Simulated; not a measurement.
CH₃AlFI, SMILES `F[CH2][AlH][I]`. Total charge 0; spin multiplicity 1. I takes the def2 core potential.

```tsv
atom	x (Å)	y (Å)	z (Å)
F1	-1.853	-0.151	-0.271
C2	-0.647	0.501	-0.498
Al3	0.884	-0.342	0.428
I4	0.510	-2.337	1.823
H5	-0.761	1.547	-0.183
H6	-0.474	0.530	-1.583
H7	2.341	0.251	0.284
```

Q: What are the harmonic wavenumbers in cm⁻¹ at PBE0-D4/def2-TZVP (finite differences of forces, unscaled)? (Estimate.)

A: Computed: 64, 71, 293, 352, 367, 546, 643, 684, 1062, 1242, 1272, 1448, 1947, 3006, 3051.

Q: Is this a minimum?

A: Yes, all 15 modes are real.

Q: Give the ideal-gas thermochemistry at 298.15 K and 1 bar (rigid rotor, harmonic oscillator; point group Cs, symmetry number 1).

A: Zero-point energy 96.0 kJ/mol; H(298) − E = 114.4 kJ/mol; entropy 348.3 J/(mol·K), of which translation 174.2, rotation 117.3, vibration 56.8; G(298) − E = 10.6 kJ/mol. Modes under 100 cm⁻¹ are hindered rotations or soft bends, so the harmonic entropy is rough.

Q: Rotational constants (cm⁻¹)?

A: 0.2251, 0.04015, 0.03429.

Wall-clock times of runs on this molecule (7 atoms): PBE0-D4/def2-TZVP relaxation, 22 s; PBE0-D4/def2-TZVP vibrational analysis, 1.8 min. They ran on 2 threads of Arm Neoverse V2. The hosts were shared with other jobs. The program was a development build.
